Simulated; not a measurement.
Basis-set extrapolation for CH$_{7}$Al$_{2}$NSi (`[NH2][Al]1[CH2][Al]1[SiH3]`) (PBE0-D4/def2-TZVP geometry, frozen core, the Gaussian-basis code of the program). Multiplicity 1, RHF reference.

```csv
,def2-TZVPP,def2-QZVPP
HF,-869.202151,-869.229203
MP2 correlation,-0.661259,-0.707058
CCSD(T) correlation,-0.747939,not run
```

Energies in hartree. Use E(X) = E(∞) + A·exp(−7.88·√X) for Hartree–Fock and E(X) = E(∞) + B·X^(−2.97) for correlation, with X = 3 and 4, and add CCSD(T) minus MP2 of the smaller set to the MP2 limit.

Question: What is the CCSD(T) energy at the basis-set limit?

Answer: HF limit: -869.229203 + (-0.027052) × 0.13774 = -869.23293. MP2 limit: -0.707058 + (-0.045799) × 0.74074 = -0.74098. Higher-order term: -0.747939 − (-0.661259) = -0.08668. Total: -870.06059 hartree, 290.1 kJ/mol below CCSD(T)/def2-TZVPP.

Wall times of runs on this molecule (12 atoms): PBE0-D4/def2-TZVPP single point, 3.8 s; PBE0-D4/def2-TZVP vibrational analysis, 3.6 min. They ran on 4 threads of Arm Neoverse V2 (where recorded). Some hosts were shared, and the program was a development build.
